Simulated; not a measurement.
Program: an electronic-structure code.

Input:

```yaml
crystal:
  lattice:
    - [0.0, 5.43, 5.43]
    - [5.43, 0.0, 5.43]
    - [5.43, 5.43, 0.0]
  atoms:
    - { symbol: Si, position: [-0.02072484, -0.03391058, -0.00940064] }
    - { symbol: Si, position: [0.05496373, 0.18524835, 0.06468681] }
    - { symbol: Si, position: [-0.01663842, 0.06556428, 0.49471478] }
    - { symbol: Si, position: [0.17485578, 0.11657828, 0.62379892] }
    - { symbol: Si, position: [-0.01902623, 0.5665445, -0.03581008] }
    - { symbol: Si, position: [0.13984371, 0.59684059, 0.13156653] }
    - { symbol: Si, position: [0.08877542, 0.48772655, 0.51958147] }
    - { symbol: Si, position: [0.18013477, 0.67322019, 0.60753231] }
    - { symbol: Si, position: [0.41489525, 0.00742674, 0.00559976] }
    - { symbol: Si, position: [0.58477773, 0.09544869, 0.10673638] }
    - { symbol: Si, position: [0.53035226, -0.03297845, 0.48722646] }
    - { symbol: Si, position: [0.59754857, 0.13161638, 0.62753123] }
    - { symbol: Si, position: [0.51148619, 0.47439538, -0.03342871] }
    - { symbol: Si, position: [0.58222689, 0.64961481, 0.12460576] }
    - { symbol: Si, position: [0.55506019, 0.49641216, 0.48504493] }
    - { symbol: Si, position: [0.71281876, 0.56973367, 0.62223536] }
    - { symbol: Li, position: [0.69670935, 0.26887956, 0.28457836], spin: 1.0 }
magnetization:
  spin_polarized: true
basis:
  ecutwfc: 420.0
kpoints:
  mp_grid: { grid: [2, 2, 2] }
hamiltonian:
  xc: pbe
  pseudopotentials: { kind: paw, paw: { folder: soft_1 } }
scf:
  occupations: { method: fermi_dirac, width: 0.05 }
  lower_state_search: "off"
  max_iter: 73
md:
  timestep: -0.5
  n_steps: 25
  ensemble: nvt_nose_hoover
  temperature: 2100.0
  initial_velocities: maxwell_boltzmann
  seed: 394566
  nose_hoover: { tau: 50.0, chain_length: 1 }
```

Run as:

```bash
$ dft run input.yaml --threads 1 --pin off --max-ram 3072MiB --backend cpu --events-out ev --progress --plain --runs-dir out
```

Problem. Does this input run?

Solution. The input was rejected before any iteration.

```
Error: invalid value for `md.timestep`: must be finite and > 0; got -0.5 fs
```

The PBE dynamics run behind this (17 atoms in its input) lasted 0.02 s of wall time on one thread of Intel Xeon 6975P-C (Granite Rapids). The host was shared with other jobs. The program was a development build.
